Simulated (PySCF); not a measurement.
Gas-phase reaction: 3 SnH₃Cl + 4 C₃H₃ (propargyl) → 3 SnHCl + 3 C₄H₆ (cyclic)

Method: PySCF energies plus ideal-gas RRHO corrections (1 bar). † marks an energy on the PBE0/def2-TZVP geometry and frequencies. MP2 freezes the core. Open shells (unrestricted): C₃H₃ (propargyl) (multiplicity 2); the rest are closed-shell singlets. Sn: scalar-relativistic def2 core potential, no spin-orbit coupling. SnH₃Cl, SnHCl: computed as isolated molecules; such fragments, hydroxides, amides, oligomers or adducts are transient or little studied in the gas. MP2 isn't extrapolated to the basis-set limit; its ΔH°(298 K) is -953.5 kJ in def2-SVP and -983.7 kJ in def2-TZVPP. The harmonic model lacks anharmonicity and excited electronic states, which grow with temperature; levels with a mode under 35 cm⁻¹ are left out. Warning, spin contamination: C₃H₃ (propargyl) (HF/def2-TZVP†, MP2/def2-TZVPP†).

ΔH° and ΔS° at 298 K: HF/def2-TZVP† -491 kJ, -237 J/K; M06-2X/def2-TZVP† -831 kJ, -237 J/K; MP2/def2-TZVPP† -984 kJ, -237 J/K.

Task: With the heat capacities included, give log10 K (1 bar) at 500, 600, 1600, 1800, 2500 K from HF/def2-TZVP†, M06-2X/def2-TZVP†, MP2/def2-TZVPP†.

Result: 
| T (K) | HF/def2-TZVP† | M06-2X/def2-TZVP† | MP2/def2-TZVPP† |
|---|---|---|---|
| 500 | 38.4 | 73.8 | 89.8 |
| 600 | 29.4 | 59.0 | 72.3 |
| 1600 | 0.6 | 11.7 | 16.7 |
| 1800 | -1.3 | 8.5 | 13.0 |
| 2500 | -5.7 | 1.4 | 4.6 |
